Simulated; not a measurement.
A series at Ge: from `[CH3][Ge]([CH3])([CH3])[F]`, ligands are replaced one by one, each step taking up H–F and setting free CH₄; n counts the steps. PBE0-D4/def2-TZVP geometries.

```tsv
n	molecule	HOMO energy, ωB97M-V/def2-TZVPP (eV)
0	`[CH3][Ge]([CH3])([CH3])[F]`	-10.67
1	`[CH3][Ge]([CH3])([F])[F]`	?
2	`[CH3][Ge]([F])([F])[F]`	-12.80
3	`[F][Ge]([F])([F])[F]`	-15.22
```

Question: By hand: fit a straight line y = ȳ + b (n − n̄) to the 3 given rows and predict n = 1.

Answer: n̄ = 1.667, ȳ = -12.897; Σ(n − n̄)(y − ȳ) = -6.777, Σ(n − n̄)² = 4.667, so b = -1.452 eV a step. Prediction: -12.897 + (-1.452) × (-0.667) = -11.93 eV.

Question: By hand: compare with the computed value, -11.21 eV, and give the steps along the whole series.

Answer: The line misses by 0.72 eV (computed minus predicted). Steps: -0.54, -1.59, -2.42 eV.

The steps grow at each stage, from -0.54 to -2.42 eV, so the series is curved. The highest orbital can change its character along such a series. The miss is 15.8 % of the series' range.

Wall-clock times of runs on species here: PBE0-D4/def2-TZVP vibrational analysis (4 runs), 7 s to 3.9 min each. They ran on 4 threads of various AMD EPYC, Arm Neoverse and Intel Xeon processors. Shared hosts; development build.
